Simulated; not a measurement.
Worked example: B(CH3)2(OH) → B(CH3)2 + OH

Species: B(CH3)2(OH), singlet; B(CH3)2, doublet; OH, doublet. 

Shapes, held fixed at every level: PBE0-D4/def2-TZVP. Programs: an electronic-structure code. The zero-point and thermal change to 298 K, harmonic and unscaled (PBE0-D4/def2-TZVP), is -20.1 kJ/mol.

At CCSD(T)/CBS estimate; 1 Eh = 2625.50 kJ/mol:

| species | energy (Eh) |
| --- | --- |
| B(CH3)2(OH) | -180.363489 |
| B(CH3)2 | -104.438148 |
| OH | -75.677713 |

**Question.** Work out ΔH(298 K) of the reaction at this level.

**Answer.** 
1. Products less reactants: (-104.438148) + (-75.677713) − [(-180.363489)] = 0.247628 Eh = +650.1 kJ/mol.
2. With the thermal change: +650.1 + (-20.1) = +630.0 kJ/mol.

Other levels give +483.1 (HF/def2-SVP) to +648.1 kJ/mol (MP2/def2-TZVPP). No measured value is set beside it here. Open shells run unrestricted unless RO is named. The CBS estimate extrapolates MP2 from def2-TZVPP and def2-QZVPP and adds CCSD(T) − MP2 in the triple-zeta set, cores frozen.

Time and hardware: 18 of the runs behind this (inputs of 2 to 11 atoms) took 0.36 s to 3.3 min of wall time each (median 4.9 s), on 2 threads of AMD EPYC 7R13 (where recorded), plus one NVIDIA H100 GPU for one of the runs. Some hosts and some GPUs were shared, so the times are rough. The program was a development build.
